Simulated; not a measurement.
trans-PdBr2(CNMe)2 (C4H6Br2N2Pd), relaxed as a singlet with RKS B3LYP-D4/def2-SVP, starting from the GFN2-xTB geometry. Force threshold 0.02 eV/Å.

In the def2 sets Pd takes a core potential; there is no spin–orbit coupling. The relaxation made no stability test and no search for a lower SCF solution. No other spin state of charge 0 was run.

Start:

Cartesian coordinates in Å:
```
Br 0.5968 2.3200 0.4672
Br -0.5970 -2.3218 -0.4673
C 1.5047 -0.1486 -1.1694
C 3.5170 -0.3352 -2.7219
C -1.5045 0.1466 1.1701
C -3.5171 0.3361 2.7216
N 2.4195 -0.2332 -1.8771
N -2.4194 0.2323 1.8773
Pd -0.0001 -0.0010 0.0003
H 4.3491 0.2317 -2.3007
H 3.2557 0.0718 -3.7002
H 3.7970 -1.3852 -2.8241
H -3.2307 0.0121 3.7237
H -4.3206 -0.3005 2.3471
H -3.8504 1.3749 2.7536
```

```tsv
step	energy (eV)	largest force component (eV/Å)	SCF passes
1	-150781.0428	0.686	19
2	-150781.1449	0.394	22
3	-150781.1563	0.096	23
4	-150781.1566	0.034	17
5	-150781.1566	0.021	17
6	-150781.1566	0.004	15
```

Force components are those of the run's own axes.

End:

Cartesian coordinates in Å:
```
Br 0.599 2.356 0.480
Br -0.599 -2.356 -0.480
C 1.549 -0.149 -1.202
C 3.582 -0.343 -2.773
C -1.549 0.149 1.203
C -3.582 0.343 2.772
N 2.466 -0.236 -1.912
N -2.466 0.236 1.912
Pd 0.000 0.000 0.000
H 4.428 0.225 -2.357
H 3.327 0.064 -3.763
H 3.870 -1.399 -2.880
H -3.302 0.018 3.786
H -4.399 -0.296 2.403
H -3.925 1.387 2.810
```

By distances, no bond broke or formed. The bond that changes most is C5–Pd9, from 1.91 to 1.97 Å (atoms count from 1).

No frequencies were taken in this run, so the end may be a saddle point.

Run time 46 s (4 threads of Arm Neoverse V1 on a shared host), peak host memory 0.81 GiB.
